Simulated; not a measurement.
Results of a calculation; reference values are marked as such.
Fr6+, 81 electrons, occupied as [Hg] 6p1.

Code: a radial shooting solver on a logarithmic mesh with Libxc functionals. Model: scalar-relativistic Kohn-Sham, PBEsol, spin-polarised, spherical densities, finite nucleus; open shells are filled with parallel spins first (spin-orbit coupling, left out, can overturn this in heavy ions); Fermi nuclear charge, rms radius 5.6951 fm.

Energy parts (Ry):
| part | energy |
|---|---|
| total | -48468.5536 |
| kinetic | 55748.9574 |
| electron-nucleus | -121309.0007 |
| Hartree | 17930.3097 |
| exchange-correlation | -838.8200 |

Orbitals (lengths in bohr, moments of r in powers of bohr):
orbital  occ.  eigenvalue (Ry)       <r^4>      <r>
1s up       1        -7448.718   2.627e-07  0.01481
1s down     1        -7448.715   2.627e-07  0.01481
2s up       1        -1366.992  0.00003694  0.06224
2s down     1        -1366.990  0.00003694  0.06224
2p up       3        -1157.071  0.00003195  0.05719
2p down     3        -1157.069  0.00003195  0.05719
3s up       1        -341.0084    0.001312   0.1605
3s down     1        -341.0067    0.001312   0.1605
3p up       3        -281.8136    0.001507   0.1635
3p down     3        -281.8116    0.001507   0.1635
3d up       5        -225.8301    0.001158   0.1484
3d down     5        -225.8282    0.001158   0.1484
4s up       1        -86.28649     0.02749   0.3503
4s down     1        -86.28364     0.02748   0.3503
4p up       3        -66.89773     0.03740   0.3751
4p down     3        -66.89467     0.03739   0.3751
4d up       5        -45.84542     0.04835   0.3914
4d down     5        -45.84203     0.04834   0.3913
4f up       7        -22.98758     0.06396   0.3969
4f down     7        -22.98392     0.06393   0.3969
5s up       1        -21.26720      0.5552   0.7488
5s down     1        -21.25938      0.5546   0.7488
5p up       3        -15.51537      0.9264   0.8449
5p down     3        -15.50674      0.9228   0.8445
5d up       5         -9.15363       2.124    1.019
5d down     5         -9.13571       2.091    1.016
6s up       1         -6.65784       11.94    1.627
6s down     1         -6.57766       11.82    1.621
6p up       1         -5.16720       22.11    1.896
6p down     0         -5.07420       22.22    1.895

The highest occupied level is 6p up at -70.303 eV. The density falls to 0.001 e/bohr^3 at r = 3.15 bohr.

The calculation behind this took 0.31 s of wall time on one thread (processor not recorded).
